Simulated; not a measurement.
**One elementary step**

Start structure (CH$_{6}$GaNS, closed shell), relaxed at PBE0-D4/def2-TZVP:

```xyz
10
angstrom
Ga -0.8521 -0.3106 1.3117
N -0.7009 -0.2196 -0.4922
C 0.4269 0.1702 -1.3010
S 0.8814 0.2266 2.5634
H 1.6894 0.5203 1.5315
H -2.1821 -0.7611 1.9751
H -1.5123 -0.4674 -1.0360
H 1.2822 0.4119 -0.6662
H 0.2183 1.0598 -1.9079
H 0.7493 -0.6298 -1.9782
```

The step: CH₆GaNS ([CH3][NH][GaH][SH]) → CH₅N ([CH3][NH2]) + GaHS ([S][GaH]) (still joined by a long Ga–N bond); bonds formed: N2–H5; bonds broken: S4–H5; bonds weakened to dative contacts: Ga1–N2. Basis: def2-TZVPP and def2-QZVPP; cores frozen in the correlated methods. Filled d shells of the heavier atoms are correlated. The def2 sets are not built for correlating such inner shells, so the correlated values are less sure here. Extrapolation: Hartree–Fock as exp(−7.88 √X), correlation as X^−2.97. Energies below are by CCSD(T) at an estimated basis limit (MP2 extrapolated from triple and quadruple zeta, plus CCSD(T) − MP2 in triple zeta).

(1) What are the electronic barrier and the energy of the step, from the start structure to the end structure? (To be estimated.)

No T1 diagnostic of these runs exceeds 0.016.

Answers

(1) By the calculation: Barrier 1.257 eV; step energy 0.247 eV (uphill); reverse barrier, their difference, 1.010 eV. Barrier and step energy count from the start structure, the reverse barrier from the end structure.

The saddle point: One imaginary mode of 1206i cm⁻¹.
```csv
pair,start (Å),saddle (Å),end (Å)
N2–H5,3.22,1.46,1.02
Ga1–N2,1.81,1.96,2.15
S4–H5,1.34,1.59,2.93
```

Zero-point energy (harmonic, PBE0-D4): ZPE is 1.913 eV at the start and 1.864 eV at the saddle, so the barrier goes from 1.257 to 1.208 eV.

Labels in which every atom is bracketed show which atoms are joined, not bond orders.

For scale, one of the runs: CCSD(T)/def2-TZVPP, 236 basis functions, launched by `dft run in.yaml --threads 4 --pin off --events-out ev --progress --plain --max-ram 9574MiB`. The run took 2.5 min on 4 CPU threads of an Arm Neoverse V1 (shared host), with 4.2 GiB of host memory at its peak.
